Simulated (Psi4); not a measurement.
C₄H₁₂GaN (SMILES C[N](C)[Ga]([CH3])[CH3]), singlet, geometry from GFN2-xTB (such geometries of metal compounds can be far from the true shape); R2SCAN/def2-TZVPP in Psi4 1.11.

Input for Psi4:
```
memory 2 GB

molecule {
0 1
Ga   -0.41448620   -0.11720226   -0.77595005
C    -0.66440376   -2.04528515   -1.39557451
H     0.29508914   -2.55330900   -1.51932386
H    -1.18217184   -2.05894706   -2.35765782
H    -1.25860862   -2.62118282   -0.68197705
C    -1.01145321    1.56203673   -1.76975812
H    -1.48889551    1.28245720   -2.71196615
H    -0.16498625    2.21412602   -1.99830461
H    -1.73025920    2.13950025   -1.18337026
N     0.44003780    0.13362150    0.84974360
C     0.92856074   -0.94765033    1.68209554
C     0.69740482    1.43354625    1.43671288
H     2.01353504   -0.87314551    1.83751286
H     0.44733810   -0.94025958    2.66965315
H     0.71075448   -1.90109925    1.19519781
H     0.20837634    1.53374221    2.41532537
H     1.77356456    1.60056414    1.58127578
H     0.31019586    2.20965280    0.77241291
}

set {
  basis def2-tzvpp
}

energy('r2scan')
print_variables()
```

The log (banner, timings and long lists left out):

```
   => Loading Basis Set <=

    Name: DEF2-TZVPP
    Role: ORBITAL
    Keyword: BASIS

         ---------------------------------------------------------
                                   SCF
               by Justin Turney, Rob Parrish, Andy Simmonett
                          and Daniel G. A. Smith
                              RKS Reference
         ---------------------------------------------------------

  ==> Geometry <==

    Molecular point group: c1
    Full point group: C1

    Geometry (in Angstrom), charge = 0, multiplicity = 1:

       Center              X                  Y                   Z               Mass
    ------------   -----------------  -----------------  -----------------  -----------------
         GA          -0.253168286788    -0.074250985920    -0.481429040833    68.925573500000
         C           -0.503085846788    -2.002333875920    -1.101053500833    12.000000000000
         H            0.456407053212    -2.510357725920    -1.224802850833     1.007825032230
         H           -1.020853926788    -2.015995785920    -2.063136810833     1.007825032230
         H           -1.097290706788    -2.578231545920    -0.387456040833     1.007825032230
         C           -0.850135296788     1.604988004080    -1.475237110833    12.000000000000
         H           -1.327577596788     1.325408474080    -2.417445140833     1.007825032230
         H           -0.003668336788     2.257077294080    -1.703783600833     1.007825032230
         H           -1.568941286788     2.182451524080    -0.888849250833     1.007825032230
         N            0.601355713212     0.176572774080     1.144264609167    14.003074004430
         C            1.089878653212    -0.904699055920     1.976616549167    12.000000000000
         C            0.858722733212     1.476497524080     1.731233889167    12.000000000000
         H            2.174852953212    -0.830194235920     2.132033869167     1.007825032230
         H            0.608656013212    -0.897308305920     2.964174159167     1.007825032230
         H            0.872072393212    -1.858147975920     1.489718819167     1.007825032230
         H            0.369694253212     1.576693484080     2.709846379167     1.007825032230
         H            1.934882473212     1.643515414080     1.875796789167     1.007825032230
         H            0.471513773212     2.252604074080     1.066933919167     1.007825032230

  Running in c1 symmetry.

  Rotational constants: A =      0.10235  B =      0.06389  C =      0.04053 [cm^-1]
  Rotational constants: A =   3068.30540  B =   1915.52195  C =   1215.12937 [MHz]
  Nuclear repulsion =  458.432927613633126

  Charge       = 0
  Multiplicity = 1
  Electrons    = 74
  Nalpha       = 37
  Nbeta        = 37

  ==> Algorithm <==

  SCF Algorithm Type is DF.
  DIIS enabled.
  MOM disabled.
  Fractional occupation disabled.
  Guess Type is SAD.
  Energy threshold   = 1.00e-06
  Density threshold  = 1.00e-06
  Integral threshold = 1.00e-12

  ==> Primary Basis <==

  Basis Set: DEF2-TZVPP
    Blend: DEF2-TZVPP
    Number of shells: 143
    Number of basis functions: 371
    Number of Cartesian functions: 415
    Spherical Harmonics?: true
    Max angular momentum: 3

  ==> DFT Potential <==

   => LibXC <=

    Version 7.1.2
    S. Lehtola, C. Steigemann, M. J. T. Oliveira, and M. A. L. Marques,  SoftwareX 7, 1–5 (2018) (10.1016/j.softx.2017.11.002)

   => Composite Functional: R2SCAN <=

    r2SCAN Meta-GGA XC Functional  (0.1021/acs.jpclett.0c02405)
    J. W. Furness, A. D. Kaplan, J. Ning, J. P. Perdew, J. Sun  J. Phys. Chem. Lett.  11, 8208–8215, 2020

    Deriv               =              1
    GGA                 =           TRUE
    Meta                =           TRUE

    Exchange Hybrid     =          FALSE
    MP2 Hybrid          =          FALSE

   => Exchange Functionals <=

    1.0000   XC_MGGA_X_R2SCAN

   => Correlation Functionals <=

    1.0000   XC_MGGA_C_R2SCAN

   => LibXC Density Thresholds  <==

    XC_MGGA_C_R2SCAN:  1.00E-15
    XC_MGGA_X_R2SCAN:  1.00E-11

   => Molecular Quadrature <=

    Radial Scheme          =       TREUTLER
    Pruning Scheme         =           NONE
    Nuclear Scheme         =       TREUTLER

    Blocking Scheme        =         OCTREE
    BS radius alpha        =              1
    Pruning alpha          =              1
    Radial Points          =             75
    Spherical Points       =            302
    Total Points           =         383301
    Total Blocks           =           2835
    Max Points             =            256
    Max Functions          =            341
    Weights Tolerance      =       1.00E-15

   => Loading Basis Set <=

    Name: (DEF2-TZVPP AUX)
    Role: JKFIT
    Keyword: DF_BASIS_SCF

  ==> Integral Setup <==

  SCF_SUBTYPE=INCORE selected. In-core MEM_DF algorithm will be used.
  Using in-core AOs.

  ==> MemDFJK: Density-Fitted J/K Matrices <==

    J tasked:                   Yes
    K tasked:                    No
    wK tasked:                   No
    Algorithm:                 Core
    Schwarz Cutoff:           1E-12
    Mask sparsity (%):      12.5806
    Fitting Condition:        1E-10

   => Auxiliary Basis Set <=

  Basis Set: (DEF2-TZVPP AUX)
    Blend: DEF2-UNIVERSAL-JKFIT
    Number of shells: 257
    Number of basis functions: 859
    Number of Cartesian functions: 1060
    Spherical Harmonics?: true
    Max angular momentum: 5

  Minimum eigenvalue in the overlap matrix is 3.3659848372E-04.
  Reciprocal condition number of the overlap matrix is 3.7549378506E-05.
    Using symmetric orthogonalization.

  ==> Pre-Iterations <==

  SCF Guess: Superposition of Atomic Densities via on-the-fly atomic UHF (no occupation information).

   -------------------------
    Irrep   Nso     Nmo
   -------------------------
     A        371     371
   -------------------------
    Total     371     371
   -------------------------

  ==> Iterations <==

                           Total Energy        Delta E     RMS |[F,P]|

   @DF-RKS iter SAD: -2135.23689699497936   -2.13524e+03   0.00000e+00
   @DF-RKS iter   1: -2136.65698307559569   -1.42009e+00   9.35541e-03 ADIIS/DIIS
   @DF-RKS iter   2: -2080.04138932349088    5.66156e+01   2.76337e-02 ADIIS/DIIS
   @DF-RKS iter   3: -2137.14075061180620   -5.70994e+01   5.37068e-03 ADIIS/DIIS
   @DF-RKS iter   4: -2138.56753598638170   -1.42679e+00   3.30302e-03 ADIIS/DIIS
   @DF-RKS iter   5: -2138.86621045341644   -2.98674e-01   2.28556e-03 ADIIS/DIIS
   @DF-RKS iter   6: -2139.17976608153276   -3.13556e-01   6.45740e-04 ADIIS/DIIS
   @DF-RKS iter   7: -2139.20501838078917   -2.52523e-02   1.10887e-04 ADIIS/DIIS
   @DF-RKS iter   8: -2139.20590115834239   -8.82778e-04   3.19311e-05 DIIS
   @DF-RKS iter   9: -2139.20596293290373   -6.17746e-05   5.84290e-06 DIIS
   @DF-RKS iter  10: -2139.20596517111971   -2.23822e-06   1.47720e-06 DIIS
   @DF-RKS iter  11: -2139.20596529843669   -1.27317e-07   5.15385e-07 DIIS
  Energy and wave function converged.

  ==> Post-Iterations <==

   Electrons on quadrature grid:
      Ntotal   =   74.0000496828 ; deviation = 4.968e-05

    Orbital Energies [Eh]
    ---------------------

    Doubly Occupied:

[...]
      37A     -0.183554

    Virtual:

[...]
     371A     32.768096

    Final Occupation by Irrep:
              A
    DOCC [    37 ]
    NA   [    37 ]
    NB   [    37 ]

  @DF-RKS Final Energy: -2139.20596529843669

   => Energetics <=

    Nuclear Repulsion Energy =            458.4329276136331259
    One-Electron Energy =               -3885.3971891459677863
    Two-Electron Energy =                1395.8311988909986212
    DFT Exchange-Correlation Energy =    -108.0729026571005704
    Empirical Dispersion Energy =           0.0000000000000000
    VV10 Nonlocal Energy =                  0.0000000000000000
    Total Energy =                      -2139.2059652984366949

Computation Completed

Properties will be evaluated at   0.000000,   0.000000,   0.000000 [a0]

Properties computed using the SCF density matrix

 Multipole Moments:

 ------------------------------------------------------------------------------------
     Multipole            Electronic (a.u.)      Nuclear  (a.u.)        Total (a.u.)
 ------------------------------------------------------------------------------------

 L = 1.  Multiply by 2.5417464519 to convert [e a0] to [Debye]
 Dipole X            :         -3.3901720            3.4077462            0.0175742
 Dipole Y            :         -0.9934511            0.9986430            0.0051919
 Dipole Z            :         -6.4437584            6.4778700            0.0341117
 Magnitude           :                                                    0.0387223

 ------------------------------------------------------------------------------------

  Variable Map:
  ----------------------------------------------------------------------------
[...]
  Array Variable Map:
  ----------------------------------------------------------------------------
[...]
[...]
```
